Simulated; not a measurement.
All-electron atom: Hf+ in [Xe] 4f14 5d1 6s1 5f1 (not the ground configuration). Calculated with a radial shooting solver on a logarithmic mesh with Libxc functionals: Dirac Kohn-Sham, PBE, spin-unpolarised, spherical densities, point nucleus; open shells fill j = l - 1/2 first.

X-ray form factor f0, the Fourier transform of the density (f0(0) = 71):

sin(theta)/lambda (1/angstrom),f0 (electrons)
0.05,69.424
0.1,67.043
0.15,64.141
0.2,60.836
0.25,57.418
0.3,54.027
0.4,47.664
0.5,42.127
0.6,37.428
0.8,29.984
1,24.512
1.25,19.887
1.5,17.009
2,13.475

The run behind this needed 0.25 s of wall time on one thread (processor not recorded).
